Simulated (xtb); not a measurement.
Intended: C₆H₅CuO, charge -1, doublet, at the geometry of the source list (GFN-xTB shapes and energies of metal compounds can be far from the true ones) (the multiplicity is a formal guess), GFN2-xTB in xtb.

The xtb input:
```
$ xtb mol.xyz --gfn 2 --chrg -1 --uhf 1 --json

# file mol.xyz
13

Cu    0.52210000    0.22760000    0.87150000
C    -1.36000000   -0.37300000    0.03070000
C    -0.37400000   -1.32420000   -0.31370000
C     0.61420000   -0.67010000   -1.08020000
C     0.23970000    0.68570000   -1.21030000
C    -0.97990000    0.86930000   -0.52410000
H    -2.27850000   -0.57650000    0.55420000
H    -0.41180000   -2.37850000   -0.09940000
H     1.46170000   -1.13940000
H     0.75220000    1.42950000   -1.79600000
H    -1.55940000    1.77620000   -0.49780000
O     1.97340000    0.86150000    3.28510000
C     1.40040000    0.61180000    2.32980000
```

What the program printed (banner, timings and long lists left out):

```
########################################################################
[ERROR] Program stopped due to fatal error
-2- reading geometry input 'mol.xyz' failed
-1- Error: Could not parse coordinates from xyz file
  --> mol.xyz:11:31
   |
11 | H     1.46170000   -1.13940000
   |                               ^ expected real value
   |
########################################################################
```

Problem. Diagnose this run.

Solution. The z coordinate of atom 9 was lost. The program stops before any SCF cycle: `-1- Error: Could not parse coordinates from xyz file`. Mend: give three coordinates.
```diff
-H     1.46170000   -1.13940000
+H      1.46170000    -1.13940000    -1.54970000
```
The mended run converges to -23.41432 Eh.
